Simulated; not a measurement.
Stepwise reaction of `[CH3][Al]([CH3])[OH]` with ammonia, as a gas-phase model of exchange steps in deposition or etching. ΔE in kJ/mol; ΔG adds harmonic PBE0-D4 terms to CCSD(T)/CBS, at 1 bar.

Computed with an electronic-structure code on PBE0-D4/def2-TZVP structures; ΔE is electronic, products minus reactants. CCSD(T)/CBS adds triple-zeta CCSD(T) − MP2 to the extrapolated MP2 energy (def2 sets, frozen cores). This one scheme is used for every species. DFT in def2-TZVPP. B3LYP here is the variant with VWN-RPA as its local correlation; programs differ in this. One conformer a species, not always the lowest.

| step | reaction | PBE-D4 | B3LYP-D4 | ωB97M-V | CCSD(T)/CBS | ΔG(400 K) |
| --- | --- | --- | --- | --- | --- | --- |
| 1 | `[CH3][Al]([CH3])[OH]` + NH₃ → `[CH3][Al]([NH2])[OH]` + CH₄ | -89.3 | -99.0 | -95.0 | -97.1 | -86.5 |

Give the row of step 2, `[CH3][Al]([NH2])[OH]` + NH₃ → `[NH2][Al]([NH2])[OH]` + CH₄. (Estimate.)

Computed: 
| step | reaction | PBE-D4 | B3LYP-D4 | ωB97M-V | CCSD(T)/CBS | ΔG(400 K) |
| --- | --- | --- | --- | --- | --- | --- |
| 2 | `[CH3][Al]([NH2])[OH]` + NH₃ → `[NH2][Al]([NH2])[OH]` + CH₄ | -76.3 | -86.7 | -82.7 | -85.3 | -79.4 |

By hand: ΔE of the 2 steps together at CCSD(T)/CBS.

(-97.1) + (-85.3) = -182.4 kJ/mol, or -91.2 kJ/mol a step.

In ΔE each step is higher than the one before. All are downhill at CCSD(T)/CBS. ΔG lies between -86.5 and -79.4 kJ/mol a step. PBE-D4 differs from CCSD(T)/CBS by 7.8 to 9.0 kJ/mol a step. Isolated molecules leave out the surface, adducts and barriers. Largest T1 diagnostic: 0.011.

Wall-clock times of runs on species here (4 to 11 atoms): PBE-D4/def2-TZVPP single point (5 runs), 0.3 to 5.5 s each; B3LYP-D4/def2-TZVPP single point (5 runs), 0.4 to 10 s each; PBE0-D4/def2-TZVP relaxation (5 runs), 0.85 s to 1.9 min each; PBE0-D4/def2-TZVP vibrational analysis (5 runs), 1.7 s to 4.7 min each. They ran on 2 threads of AMD EPYC 7R13 (where recorded). Some hosts were shared with other jobs. The program was a development build.
